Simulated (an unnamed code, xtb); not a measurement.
One start relaxed at several levels (xtb for GFN2-xTB, else the unnamed code in def2-TZVP; the unnamed code runs restricted): C4H9N, drawn as [H]/N=C/C(C)C.

```xyz
14

N      0.7374     1.7832    -0.6217
C      0.9175    -0.8748     0.8040
C     -1.4346    -0.0287     0.4410
C     -0.1275    -0.4555    -0.2350
C      0.4043     0.6454    -1.1155
H      1.1004     2.5319    -1.2290
H      1.8529    -1.1944     0.2966
H      0.5379    -1.7301     1.4027
H      1.1510    -0.0335     1.4918
H     -2.1851     0.2580    -0.3267
H     -1.2654     0.8356     1.1189
H     -1.8497    -0.8713     1.0341
H     -0.3452    -1.3364    -0.8782
H      0.5062     0.4705    -2.1831
```
Charge 0, spin multiplicity 1.

The start has about Cs symmetry, which a relaxation tends to keep; saddle points are then followed down their imaginary modes, and whether a run stops on one can hang on numerical noise. Bonds are judged by distance (1.2 times the sum of covalent radii, 1.32 for bridging hydrogen, 1.5 where pieces are held stiffly; atoms across a flat four-ring of two O, N, S or halogen bridges, and doubly bridged s-block atoms, are not joined).

```csv
level,first stationary point,lowering from it (kcal/mol),final structure,point group,C–C bonds (Å),C–N bonds (Å),C–H bonds (Å),lowest mode (cm⁻¹),"rough cost (core-s, shared machine)"
GFN2-xTB,"first-order saddle, 91i cm⁻¹",1.2,same bonds,C1,1.498 to 1.531,1.253,1.086 to 1.102,75,-
PBE0-D3(BJ),[?],[?],same bonds,C1,[?],[?],[?],[?],2000
```

Task: Estimate the withheld PBE0-D3(BJ) entries.

Result: 
- PBE0-D3(BJ), first stationary point: first-order saddle, 116i cm⁻¹
- PBE0-D3(BJ), lowering from it (kcal/mol): 2.0
- PBE0-D3(BJ), C–C bonds (Å): 1.498 to 1.528
- PBE0-D3(BJ), C–N bonds (Å): 1.263
- PBE0-D3(BJ), C–H bonds (Å): 1.090 to 1.101
- PBE0-D3(BJ), lowest mode (cm⁻¹): 106

GFN2-xTB: Another start of this set ends 4.76 kcal/mol lower at this level (C[C@@H]1CCN1; C1).
PBE0-D3(BJ): Another start of this set ends 0.97 kcal/mol lower at this level (CC(C)=CN; C1).
